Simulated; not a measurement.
Abridged output of a molecular run:

```
Functional definition: HF
1183 factors; integrals over basis functions are off by at most 1.4e-3 eV
mean field evaluation 1: about -13276.5390 eV, gradient 3.8e1 eV
mean field evaluation 2: about -13276.5490 eV, gradient 3.8e1 eV
mean field evaluation 4: about -13280.4838 eV, gradient 3.7e0 eV
mean field evaluation 8: about -13280.5337 eV, gradient 9.4e-2 eV
mean field evaluation 16: about -13280.5192 eV, gradient 9.2e-1 eV
mean field -13280.53376919 eV, -488.0506141485 hartree, gradient 2.2e-6 eV, S^2 0.000000; 0 other end points of the search recorded, 0 dependent functions left out
10 core orbitals not correlated: weight in the atoms' cores, before any rotation towards them, 1.000 or more for the frozen orbitals, at most 0.000 for the correlated occupied ones
reference -13280.53376919 eV, -488.0506141485 hartree; 16, 16 occupied and 92, 92 virtual orbitals, 1183 factors
second order -21.82803256 eV of doubles, -0.00000000 eV of singles
cycle   1  -22.36406945 eV  change   -5.4e-1 eV  update   1.1e-1
cycle   2  -22.96813137 eV  change   -6.0e-1 eV  update   3.5e-2
cycle   3  -23.12550224 eV  change   -1.6e-1 eV  update   2.0e-2
cycle   4  -23.11876605 eV  change    6.7e-3 eV  update   6.4e-3
cycle   5  -23.11544382 eV  change    3.3e-3 eV  update   3.2e-3
cycle   6  -23.11605264 eV  change   -6.1e-4 eV  update   1.2e-3
cycle   7  -23.11551264 eV  change    5.4e-4 eV  update   5.1e-4
cycle   8  -23.11543109 eV  change    8.2e-5 eV  update   1.9e-4
cycle   9  -23.11554601 eV  change   -1.1e-4 eV  update   7.8e-5
cycle  10  -23.11553956 eV  change    6.5e-6 eV  update   2.8e-5
perturbative correction -0.77190711 eV, -0.0283670630 hartree
Total energy: -13304.42121585 eV, -488.9284616221 hartree
```

Its atoms:

```xyz
12

C    -0.119   -1.796    1.210
C    -0.041   -0.679    0.479
N     0.303    0.581    0.949
Al    0.299    1.819   -0.324
C    -0.231    0.463   -1.639
O    -0.315   -0.735   -0.852
H     0.094   -1.775    2.269
H    -0.397   -2.729    0.745
H     0.500    0.591    1.935
H     0.628    3.355   -0.210
H     0.485    0.284   -2.448
H    -1.205    0.621   -2.115
```

(1) Which basis set was used?
A. def2-SVPD
B. def2-SVP
C. cc-pV(Q+d)Z
D. def2-TZVPPD

(2) Write the keys of the input that set method, charge and spin (a neutral closed shell needs none for the last two).

Results:

(1) B. It gives 118 functions.

(2) 
```yaml
correlation: {method: ccsd_t}
```

Wall-clock times of runs on this molecule (12 atoms): CCSD(T)/def2-SVP single point, 9.5 s; CCSD(T)/def2-TZVPP single point, 4.9 min. They ran on 4 threads of Arm Neoverse V2. The hosts were shared with other jobs. The program was a development build.
